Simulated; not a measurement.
Reactions of CH$_{4}$GeSe, SMILES `[GeH3][CH]=[Se]`.

Gas-phase electronic energies from the program, PBE0-D4/def2-TZVP geometries. CCSD(T)/CBS adds triple-zeta CCSD(T) − MP2 to the extrapolated MP2 energy (def2 sets, frozen cores). This one scheme is used for every species. Functionals use def2-TZVPP. For Ge, Se outer-core shells are correlated without core-valence functions, which leaves a few kJ/mol of doubt a bond. Scalar relativity is left out up to krypton. Each species was taken in one conformer, which may not be the lowest.

```json
{"reaction": "`[GeH3][CH]=[Se]` + `C#CCCl` → `Cl[CH2][GeH3]` + `C#CC=[Se]`", "ωB97M-V (eV)": "-0.20", "CCSD(T)/CBS(def2) (eV)": "-0.21"}
{"reaction": "`[GeH3][CH]=[Se]` + NH₃ → `[NH2][GeH3]` + `C=[Se]`", "ωB97M-V (eV)": "-0.07", "CCSD(T)/CBS(def2) (eV)": "-0.03"}
{"reaction": "`[GeH3][CH]=[Se]` → `C=[Se]` + `[GeH2]`", "ωB97M-V (eV)": "1.55", "CCSD(T)/CBS(def2) (eV)": "1.67"}
{"reaction": "`[GeH3][CH]=[Se]` + `C[S][AlH2]` → `C[S][AlH][GeH3]` + `C=[Se]`", "ωB97M-V (eV)": "-0.43", "CCSD(T)/CBS(def2) (eV)": "-0.44"}
{"reaction": "`[GeH3][CH]=[Se]` + `FCC(F)Cl` → `FC[CH](F)[GeH3]` + `ClC=[Se]`", "ωB97M-V (eV)": "0.09", "CCSD(T)/CBS(def2) (eV)": "0.11"}
```

Largest T1 diagnostic: 0.016, for `C#CC=[Se]`.

Wall times of runs on species here (3 to 11 atoms): PBE0-D4/def2-TZVPP single point (13 runs), 0.46 to 5.5 s each; PBE0-D4/def2-TZVP vibrational analysis (11 runs), 3 s to 2.3 min each. They ran on 2 to 4 threads of various AMD EPYC, Arm Neoverse and Intel Xeon processors (where recorded). Some hosts were shared, and the program was a development build.
